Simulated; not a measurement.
Es2+, 97 electrons, occupied as [Rn] 5f7 6d2 7p2 (not the ground configuration). All-electron calculation, Dirac Kohn-Sham, PBEsol, spin-unpolarised, spherical densities, finite nucleus; open shells fill j = l - 1/2 first; Fermi nuclear charge, rms radius 5.85 fm (estimated from 0.836 A^(1/3) + 0.57 fm). Program: a radial shooting solver on a logarithmic mesh with Libxc functionals.

Radial electron density D(r) = 4 pi r^2 rho(r):

r (bohr),D(r) (e/bohr)
0.002915,104.8
0.003421,118.4
0.004015,131.5
0.004711,143.2
0.005529,152.6
0.006488,158.7
0.007614,160.8
0.008935,158.9
0.01049,153.5
0.0123,146.6
0.01444,140.9
0.01695,139.6
0.01989,145.0
0.02334,157.6
0.02738,174.3
0.03214,189.1
0.03771,195.2
0.04426,189.1
0.05193,174.3
0.06095,161.2
0.07152,160.8
0.08326,173.8
0.09771,189.8
0.1147,190.1
0.1346,167.7
0.1579,137.7
0.1853,124.1
0.2175,133.0
0.2552,143.6
0.2995,132.2
0.3514,99.66
0.4124,68.13
0.4839,53.21
0.5679,50.05
0.6665,46.09
0.7821,37.25
0.9178,27.61
1.077,20.53
1.264,15.51
1.483,11.09
1.741,7.125
2.043,4.196
2.378,2.561
2.791,1.677
3.275,1.147
3.843,0.7069
4.51,0.3500
5.292,0.1316
6.21,0.03615
7.288,0.006831
8.552,0.0008325

D(r) has 4 maxima, at r = 0.00761, 0.0377, 0.107, 0.259 bohr, and minima at 0.0163, 0.0666, 0.187 bohr, inside which lie 2.12, 10.83, 30.31 electrons.

Cost: the run behind this took 0.22 s of wall time on one thread (processor not recorded).
